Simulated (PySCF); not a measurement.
A computed series M(HCOO)3

Computed with PySCF 2.14.0, PBE0, def2-SVP on the ligands, density fitting, scalar-relativistic core potentials, no spin-orbit coupling, vacuum. Each member is relaxed from one template within its symmetry. Distances are means of the shortest metal–ligand contacts, charges and spins Mulliken's; removal energies are rigid, with the ligand's formal charge and no counterpoise, so too large; for an anion taken off a cation in vacuum most of it is the attraction of opposite charges, and multiply charged cations can part far more cheaply with an electron moved from ligand to metal. lcecp potentials hold a fixed number of 4f electrons in the core, out of states, spins and gaps.

```tsv
metal	basis on the metal	point group	M–HCOO (Å)	charge on M (e)	removal of one HCOO (eV)	strongest infrared band, degenerate modes summed (cm⁻¹)	unstable modes (below −25 cm⁻¹)
Ce	lcecp-1-SVP with ECP47	D3	2.449	1.31	9.13	1675	0
Gd	lcecp-1-SVP with ECP53	D3	2.355	1.23	9.45	1676	0
Dy	lcecp-1-SVP with ECP55	D3	2.327	1.19	9.55	1678	0
```

Task: A further member has point group D3, M–HCOO (Å) 2.398, charge on M (e) 1.23, removal of one HCOO (eV) 9.26, strongest infrared band, degenerate modes summed (cm⁻¹) 1676, unstable modes (below −25 cm⁻¹) 0. Which metal is it?

Result: Nd, lcecp-1-SVP with ECP49. This is one of several that fit.

From Ce to Dy the M–HCOO distance shrinks by 0.12 Å, the lanthanide contraction, and the energy to remove one HCOO rises by 0.42 eV.

Moved off a saddle point of the template and relaxed again: Ce, Nd, Gd, Dy. One start shape was tried for each, so a minimum needn't be the lowest isomer.

Run times: 16 timed runs behind this (inputs of 13 atoms) needed 1.1 s to 7.3 min of wall time each (median 72 s), on 4 threads of various AMD EPYC, Arm Neoverse and Intel Xeon processors. The hosts were shared, so the times are rough.
